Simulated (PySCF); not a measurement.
Parent: `[BH:1]1[CH:2]=[CH:3][CH:4]=[CH:5]1`, C4H5B.

The calculation used BHandHLYP/cc-pVDZ geometry optimisation, gas phase (PySCF). One conformer each, not checked by frequencies here.

| coordinate of the parent | value |
| --- | --- |
| B1–C2 | 1.579 Å |
| C2=C3 | 1.337 Å |
| C3–C4 | 1.511 Å |
| C4=C5 | 1.337 Å |
| B1–C5 | 1.579 Å |
| C2–B1–C5 | 104.6° |
| B1–C2–C3 | 106.0° |
| C2–C3–C4 | 111.7° |
| C3–C4–C5 | 111.7° |
| B1–C5–C4 | 106.0° |

Question: In one relative the bonds that all share with the parent change as follows (parent's numbers): B1–C2 -0.068, C2–C3 +0.033, C3–C4 -0.003, C4–C5 -0.007, B1–C5 +0.036 Å. Which is it?
A. `[N:1]#[C:2][C:3]1=[CH:4][CH:5]=[CH:6][BH:7]1`
B. `[NH2:1][C:2]1=[CH:3][BH:4][CH:5]=[CH:6]1`

Answer: B. The changes in all of them (Å):

```json
{"SMILES": "NC1=CBC=C1", "B1–C2": "-0.068", "C2–C3": "+0.033", "C3–C4": "-0.003", "C4–C5": "-0.007", "B1–C5": "+0.036"}
{"SMILES": "N#CC1=CC=CB1", "B1–C2": "+0.009", "C2–C3": "+0.006", "C3–C4": "-0.010", "C4–C5": "+0.001", "B1–C5": "-0.004"}
```

Atoms are paired thus: NC1=CBC=C1: B1 = B4, C2 = C3, C3 = C2, C4 = C6, C5 = C5; N#CC1=CC=CB1: B1 = B7, C2 = C3, C3 = C4, C4 = C5, C5 = C6.

Timing: 3 timed runs behind this (BHandHLYP/cc-pVDZ geometry optimisation; inputs of 10 to 12 atoms) needed 21 to 43 s of wall time each, on one thread of various AMD EPYC and Arm Neoverse processors. The hosts were shared, so the times are rough.
